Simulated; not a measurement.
Values are calculated unless marked as measured or tabulated.
Species: No94+. Configuration: [He] 2s2 2p4 (the NIST ground configuration).

Code: a radial shooting solver on a logarithmic mesh with Libxc functionals. Model: Dirac Kohn-Sham, PBE, spin-unpolarised, spherical densities, point nucleus; open shells are shared between the two j in proportion to 2j + 1.

Energy parts (eV):
total: -565987.70
kinetic: 822373.19
electron-nucleus: -1407291.82
Hartree: 23927.35
exchange-correlation: -4996.42

Orbitals (lengths in bohr, moments of r in powers of bohr; r(max) is where P^2 peaks):
orbital     occ.  eigenvalue (eV)    r(max)
1s1/2          2        -162016.5  0.006587
2s1/2          2        -40070.41   0.04052
2p1/2    1.33333        -39389.28   0.02782
2p3/2    2.66667        -32541.55   0.03787

The highest occupied level is 2p3/2 at -32542 eV. Summed over all electrons, <r^2> = 0.01561 bohr^2, which gives a Langevin (diamagnetic) susceptibility term of -0.0124 x 10^-6 cm^3/mol. For comparison, the ionisation energy in NIST's Atomic Spectra Database is 32700 eV (theoretical). In exact Kohn-Sham theory the highest level is minus the ionisation energy, but local and semilocal functionals leave it too shallow, through self-interaction and a potential that decays too fast; potentials with the right tail come closer.

Beside tabulated values, note that spin-unpolarised runs miss the spin-polarisation part of the exchange energy of open shells.

Cost: the run behind this took 0.04 s (wall time) on one thread (processor not recorded).
